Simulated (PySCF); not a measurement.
Predicted microwave data (PBE0-D3(BJ)/def2-SVP geometry optimisation, gas phase (PySCF)) for one isomer of CH6N2Si2:

```
Rotational constants : A = 4340, B = 2035, C = 1493 MHz
Dipole components    : |μa| = 2.92 D, |μb| = 0.97 D, |μc| = 0.21 D
Inertial defect      : -26.33 u·Å²
κ                    : -0.62
```

**Question.** Which candidate fits, each taken in the one conformer that was computed?
A. `[N:1]#[C:2][SiH2:3][SiH2:4][NH2:5]` with C2–Si3–Si4–N5 -39°, Si3–Si4–N5–H -169° and 47°
B. `[N:1]#[C:2][Si@H:3]([NH2:4])[SiH3:5]` with C2–Si3–N4–H -77° and 66°
C. `[N:1]#[C:2][SiH2:3][NH:4][SiH3:5]` with C2–Si3–N4–Si5 88°

**Answer.** A. It is N#C[SiH2][SiH2]N, an asymmetric top, point group C1. The candidates at the same level (rigid rotor, commonest isotopes):

```tsv
SMILES	A (MHz)	B (MHz)	C (MHz)	μa (D)	μb (D)	μc (D)	Δ (u·Å²)	point group	rotor
N#C[Si@H](N)[SiH3]	3641	2069	1453	2.45	2.61	0.27	-35.28	C1	asymmetric top
N#C[SiH2][SiH2]N	4340	2035	1493	2.92	0.97	0.21	-26.33	C1	asymmetric top
N#C[SiH2]N[SiH3]	6349	1480	1288	2.92	2.13	0.66	-28.58	C1	near-prolate asymmetric top
```

`N#C[SiH2]N[SiH3]` has A 46 % too high; `N#C[Si@H](N)[SiH3]` has A 16 % too low. No structure here is proved a minimum.

Timing: 3 timed runs behind this (PBE0-D3(BJ)/def2-SVP geometry optimisation; inputs of 11 atoms) took 20 to 67 s of wall time each, on one thread of Arm Neoverse V1 or Intel Xeon 6975P-C (where recorded). Some hosts were shared, so the times are rough.
